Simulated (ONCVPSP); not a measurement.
# Pseudopotential generation for cerium (Ce): ONCV, PBE, scalar-relativistic.

ONCVPSP 4.0.1 input, shortened (lines: element, Z, core and valence counts, functional; n l f; lmax; l rc ep ncon nbas qcut; lloc lpopt rc5 dvloc0; l nproj debl; icmod fcfact rcfact), PBE, scalar-relativistic:

```
  Ce 58.00    9    5        4      upf
    1    0    2.00
    2    0    2.00
    2    1    6.00
    3    0    2.00
    3    1    6.00
    3    2   10.00
    4    0    2.00
    4    1    6.00
    4    2   10.00
    4    3    1.00
    5    0    2.00
    5    1    6.00
    5    2    1.00
    6    0    2.00
    3
    0    0.65    0.00    3    6   18.00
    1    2.15    0.00    3    7    7.90
    2    2.90    0.00    3    8    5.50
    3    1.70    0.00    4    9   11.20
    4    5    0.55    1.00
    0    2    2.30
    1    1    1.70
    2    3    2.90
    3    2    3.80
    0    0.00    0.00
```

All-electron outer shells of the reference configuration (PBE, scalar-relativistic, ld1.x):

| shell | level (eV) | outermost node (bohr) | outermost maximum (bohr) |
| --- | --- | --- | --- |
| 4d | -110.49 | 0.31 | 0.66 |
| 5s | -40.59 | 0.75 | 1.37 |
| 5p | -23.22 | 0.81 | 1.55 |
| 4f | -5.38 | – | 0.71 |
| 6s | -3.74 | 1.82 | 3.72 |
| 5d | -3.06 | 0.92 | 2.15 |

Question: Does the generator finish with these settings?

Answer: No. ONCVPSP 4.0.1 stopped with "ERROR pspot: first pseudo wave function has node, program will stop": the optimised pseudo-wave of the first projector has a node, so the radial equation cannot be inverted for a potential. The 5s radius of 0.65 bohr lies inside the outermost node of the all-electron wave at 0.75 bohr. It happened in the s channel.

Cost: the ONCVPSP run behind this lasted 0.39 s of wall time on one thread (processor not recorded).
